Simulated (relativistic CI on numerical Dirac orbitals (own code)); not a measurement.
Inner-shell lines of Er35+

Method of calculation: Dirac-Coulomb-Breit CI, separate exchange-only KLI orbitals for each configuration, a model potential for QED, valence Slater integrals scaled by 0.85 (own radial code, finite nucleus).

Configurations in the expansion (outside the closed core 1s2 2s2 3s2 3p6 3d10): 2p6.4s2.4p3, 2p5.4s2.4p3.4d, 2p5.4s2.4p3.5s, 2p5.4s2.4p3.5d, 2p6.4s.4p4, 2p5.4s.4p4.5s. Levels of other configurations are missing.

The table holds the strongest lines. The upper levels have an inner-shell vacancy. Auger decay, open to those above the ionisation limit, is not computed, and radiative decays to configurations outside the model are missing too. Absolute energies can be off by a few tenths of a per cent, and at this charge the scaling can make term splittings too narrow, so close lines can change order. LS names give the leading component, which can be well under half, for lower levels too. Brackets number the levels in order of energy.

| E (eV) | Upper | Lower | A (s⁻¹) | gA (s⁻¹) |
| --- | --- | --- | --- | --- |
| 8452.6 | 2p5.4s2.4p3.4d 4P_5/2 [83] | 2p6.4s2.4p3 4S°_3/2 [2] | 1.51e+14 | 9.07e+14 |
| 8453.2 | 2p5.4s2.4p3.4d 2D_5/2 [33] | 2p6.4s2.4p3 2P°_3/2 [1] | 2.70e+14 | 1.62e+15 |
| 8453.3 | 2p5.4s2.4p3.4d 2F_7/2 [93] | 2p6.4s2.4p3 2D°_5/2 [3] | 2.41e+14 | 1.93e+15 |
| 8455.5 | 2p5.4s2.4p3.4d 2D_5/2 [139] | 2p6.4s2.4p3 2P°_3/2 [5] | 3.35e+14 | 2.01e+15 |
| 8455.6 | 2p5.4s2.4p3.4d 2D_5/2 [87] | 2p6.4s2.4p3 4S°_3/2 [2] | 1.05e+14 | 6.28e+14 |
| 8456.3 | 2p5.4s2.4p3.4d 2D_5/2 [99] | 2p6.4s2.4p3 2D°_5/2 [3] | 8.59e+13 | 5.16e+14 |
| 8456.9 | 2p5.4s2.4p3.4d 2D_3/2 [109] | 2p6.4s2.4p3 2P°_1/2 [4] | 2.03e+14 | 8.13e+14 |
| 8457.4 | 2p5.4s2.4p3.4d 2D_3/2 [36] | 2p6.4s2.4p3 2P°_3/2 [1] | 1.52e+14 | 6.10e+14 |
| 8458.4 | 2p5.4s2.4p3.4d 2D_3/2 [140] | 2p6.4s2.4p3 2P°_3/2 [5] | 3.25e+14 | 1.30e+15 |
| 8458.7 | 2p5.4s2.4p3.4d 2P_3/2 [96] | 2p6.4s2.4p3 4S°_3/2 [2] | 1.08e+14 | 4.33e+14 |
| 8458.9 | 2p5.4s2.4p3.4d 4F_7/2 [103] | 2p6.4s2.4p3 2D°_5/2 [3] | 6.92e+13 | 5.54e+14 |
| 8459.3 | 2p5.4s2.4p3.4d 2D_3/2 [38] | 2p6.4s2.4p3 2P°_3/2 [1] | 1.15e+14 | 4.60e+14 |
| 8460.5 | 2p5.4s2.4p3.4d 4P_1/2 [39] | 2p6.4s2.4p3 2P°_3/2 [1] | 2.63e+14 | 5.26e+14 |
| 8462.4 | 2p5.4s2.4p3.4d 2D_3/2 [108] | 2p6.4s2.4p3 2D°_5/2 [3] | 1.21e+14 | 4.85e+14 |
| 8464.4 | 2p5.4s2.4p3.4d 2D_5/2 [112] | 2p6.4s2.4p3 2D°_5/2 [3] | 1.33e+14 | 7.99e+14 |
| 9004.9 | 2p5.4s2.4p3.5d 2D_5/2 [198] | 2p6.4s2.4p3 2P°_3/2 [1] | 7.62e+13 | 4.57e+14 |
| 9005.5 | 2p5.4s2.4p3.5d 2P_3/2 [200] | 2p6.4s2.4p3 2P°_3/2 [1] | 1.41e+14 | 5.66e+14 |
| 9006.2 | 2p5.4s2.4p3.5d 2F_7/2 [273] | 2p6.4s2.4p3 2D°_5/2 [3] | 5.68e+13 | 4.55e+14 |
| 9007.9 | 2p5.4s2.4p3.5d 2D_5/2 [280] | 2p6.4s2.4p3 2D°_5/2 [3] | 8.39e+13 | 5.03e+14 |
| 9008.0 | 2p5.4s2.4p3.5d 2P_3/2 [281] | 2p6.4s2.4p3 2D°_5/2 [3] | 1.42e+14 | 5.69e+14 |
| 9013.7 | 2p5.4s2.4p3.5d 2D_5/2 [351] | 2p6.4s2.4p3 2P°_3/2 [5] | 9.60e+13 | 5.76e+14 |
| 9014.4 | 2p5.4s2.4p3.5d 2F_7/2 [303] | 2p6.4s2.4p3 2D°_5/2 [3] | 5.66e+13 | 4.53e+14 |
| 9342.7 | 2p5.4s2.4p3.4d 2F_5/2 [380] | 2p6.4s2.4p3 2D°_5/2 [3] | 7.35e+13 | 4.41e+14 |
| 9344.8 | 2p5.4s2.4p3.4d 2D_3/2 [387] | 2p6.4s2.4p3 2P°_1/2 [4] | 1.31e+14 | 5.25e+14 |
| 9345.3 | 2p5.4s2.4p3.4d 2D_3/2 [362] | 2p6.4s2.4p3 2P°_3/2 [1] | 1.79e+14 | 7.15e+14 |
| 9345.8 | 2p5.4s2.4p3.4d 2D_3/2 [379] | 2p6.4s2.4p3 4S°_3/2 [2] | 1.86e+14 | 7.45e+14 |
| 9345.9 | 2p5.4s2.4p3.4d 2D_5/2 [363] | 2p6.4s2.4p3 2P°_3/2 [1] | 2.05e+14 | 1.23e+15 |
| 9346.7 | 2p5.4s2.4p3.4d 4P_1/2 [364] | 2p6.4s2.4p3 2P°_3/2 [1] | 2.21e+14 | 4.43e+14 |
| 9346.8 | 2p5.4s2.4p3.4d 4F_7/2 [382] | 2p6.4s2.4p3 2D°_5/2 [3] | 1.00e+14 | 8.00e+14 |
| 9347.6 | 2p5.4s2.4p3.4d 2F_7/2 [384] | 2p6.4s2.4p3 2D°_5/2 [3] | 9.34e+13 | 7.47e+14 |
| 9357.5 | 2p5.4s2.4p3.4d 2D_3/2 [424] | 2p6.4s2.4p3 2P°_3/2 [5] | 1.47e+14 | 5.90e+14 |
| 9357.5 | 2p5.4s2.4p3.4d 2D_5/2 [425] | 2p6.4s2.4p3 2P°_3/2 [5] | 1.87e+14 | 1.12e+15 |
| 9361.6 | 2p5.4s2.4p3.4d 4P_5/2 [396] | 2p6.4s2.4p3 4S°_3/2 [2] | 7.63e+13 | 4.58e+14 |
| 9910.2 | 2p5.4s2.4p3.5d 4G_5/2 [481] | 2p6.4s2.4p3 4S°_3/2 [2] | 8.14e+13 | 4.88e+14 |
| 9910.2 | 2p5.4s2.4p3.5d 2D_5/2 [454] | 2p6.4s2.4p3 2P°_3/2 [1] | 9.18e+13 | 5.51e+14 |

Time and hardware: the run behind this took 0.97 s of wall time on one thread (processor not recorded).
